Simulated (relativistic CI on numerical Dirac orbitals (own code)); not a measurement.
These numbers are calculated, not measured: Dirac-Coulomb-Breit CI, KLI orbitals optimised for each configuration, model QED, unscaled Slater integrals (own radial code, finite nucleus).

The strongest absorption lines from the ground level of an ion, among the configurations computed and to levels below about 2440 eV (vacuum wavelength in nm, gf): 0.57176 (0.59), 0.57560 (2.3), 0.75038 (2.2), 0.75121 (2.8), 0.75240 (4.2), 0.80896 (1), 2.1421 (2.9), 2.1685 (1.4).

(1) Which ion is it?
A. Og83+
B. Og85+
C. Rf69+
D. Og81+

Results:

(1) A. Og83+ has 35 electrons and the ground level 4s²4p⁵ ²P°3/2; the strongest line goes to 4s²4p⁴4d ²D5/2. The pattern of lines fixes the number of electrons, and along that sequence the line energies rise steadily with the charge (about as its square where n changes within one kind of shell, about linearly where n is kept but much faster in heavy ions where fine structure, which grows about as Z⁴, sets the gap, and irregularly where shells cross), which fixes Z. Configurations outside the model, such as inner-shell arrays, can give stronger lines. At this charge energies of transitions that change n are usually good to better than 1 %, and those within a shell (Δn = 0) to a few per cent.

LS names give the leading component of a level, which can be under half, so a name can repeat, a term be missing and a line seem to break the LS rules.

Time and hardware: the calculation behind this took 2.6 s of wall time on one thread of Intel Xeon Platinum 8488C (Sapphire Rapids). The host was shared with other jobs, which can slow a run.
